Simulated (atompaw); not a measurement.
## Pseudopotential generation for indium: PAW (atompaw), PBEsol, scalar-relativistic.

atompaw 4.2.0.5 was run on this input:

```
In 49
GGA-PBESOL scalarrelativistic loggrid 1500 logderivrange -3 5 201
5 5 4 0 0 0
5 0 1.5
5 1 1.5
0 0 0
c
c
c
c
v
c
c
c
v
c
v
2
2.45 2.45 1.70 2.05
y
1.35
n
y
3.75
n
y
3.95
n
custom polynom2 7 10 vanderbiltortho besselshape
3 0.5 troulliermartins
2.45
2.45
2.45
2.45
1.05
1.05
PWSCFOUT
UPFDX 0.0125d0 UPFXMIN -7.d0 UPFZMESH 49.d0
END
```

Command:

```bash
atompaw < In.input > In.log
```

Resulting log (summary file):

```
Completed calculations for In (AE)

 Exchange-correlation type: GGA, Perdew-Burke-Ernzerhof modified (PBEsol)

 Radial integration grid is logarithmic
 r0 =   1.7725997E-04 h =   8.6857385E-03   n =      1500 rmax =   8.0000000E+01

 Scalar relativistic calculation

 AEatom converged in  31 iterations
   nz     =  49.00
   delta  =       1.105278095378E-15

 All Electron Orbital energies:
  n  l      occupancy      energy
  1  0      2.0000000E+00 -2.0388789E+03
  2  0      2.0000000E+00 -3.0535027E+02
  3  0      2.0000000E+00 -5.7975032E+01
  4  0      2.0000000E+00 -8.8471484E+00
  5  0      1.5000000E+00 -6.4471758E-01
  2  1      6.0000000E+00 -2.7412167E+02
  3  1      6.0000000E+00 -4.7750181E+01
  4  1      6.0000000E+00 -5.7978853E+00
  5  1      1.5000000E+00 -2.1259940E-01
  3  2      1.0000000E+01 -3.1864818E+01
  4  2      1.0000000E+01 -1.4276852E+00

 Total energy
   Total                    :   -11757.70519481007796

 ---
 Completed calculations for In (SC)

 Exchange-correlation type: GGA, Perdew-Burke-Ernzerhof modified (PBEsol)

 Radial integration grid is logarithmic
 r0 =   1.7725997E-04 h =   8.6857385E-03   n =      1500 rmax =   8.0000000E+01

 Scalar relativistic calculation

 SCatom converged in   4 iterations
   nz     =  49.00
   delta  =       6.677560404012E-16

 Valence Electron Orbital energies:
  n  l      occupancy      energy
   5  0      1.5000000E+00 -6.4471758E-01
   5  1      1.5000000E+00 -2.1259940E-01
   4  2      1.0000000E+01 -1.4276852E+00

 Total energy
   Total                    :   -11757.70519480336770
   Valence                  :     -404.97119012575286

 PAW parameters:
       lmax =            2
         rc =    2.4570847225202912
        irc =         1099
   rc_shape =    2.4570847225202912
    rc_vloc =    1.7059852426837414
    rc_core =    2.0652413963048324
   Vloc: Norm-conserving Troullier-Martins with l= 3;e=   5.0000E-01
   Projector type: improved polynomial pseudization + Vanderbilt ortho.
   Bessel compensation charge shape zeroed at rc

 Number of basis functions     6
 No.   n  nodes  l      Energy         Cp coeff         Occ
  1    5    4    0   -0.6447176E+00  0.2390922E+02  0.1500000E+01
  2  999    5    0    0.1350000E+01  0.5065910E-02  0.0000000E+00
  3    5    3    1   -0.2125994E+00  0.1119463E+02  0.1500000E+01
  4  999    4    1    0.3750000E+01  0.2248239E+00  0.0000000E+00
  5    4    1    2   -0.1427685E+01  0.3728272E+02  0.1000000E+02
  6  999    2    2    0.3950000E+01  0.1807889E+01  0.0000000E+00

 Eigenvalues of overlap operator (in the basis of projectors):
    1        6.16232476E-04
    2        4.96943394E-01
    3        6.50418222E-01
    4        2.56078428E+01
    5        6.06959024E+01
    6        1.93657679E+09

 Orbital leakage outside PAW augmentation regions
   orb  is_core?  %out_of_sphere
   1 0    T           0.00
   2 0    T           0.00
   3 0    T           0.00
   4 0    T           0.01
   5 0    F          49.39
   2 1    T          -0.00
   3 1    T           0.00
   4 1    T           0.08
   5 1    F          77.59
   3 2    T           0.00
   4 2    F           2.50

 Summary of PAW energies
   Total valence energy     :   -404.97119911356856
   Smooth energy            :     19.97336670353788
   One center               :   -424.94456581710642
   Smooth kinetic           :     60.20528341162056
   Vloc energy              :    -35.80100491725921
   Smooth exch-corr         :    -11.66087094648617
   One-center xc            :   -301.85426076582542
```

A Bessel basis up to 400 Ry misses an occupied level by 0.12 Ry, so cutoffs were not judged. Note: ghost states, extra bound levels that the all-electron valence spectrum of the same l lacks: s at -147.5 eV, p at -7.1 eV (other channels not judged).

The run took about 2.6 s on one core of a shared server CPU.
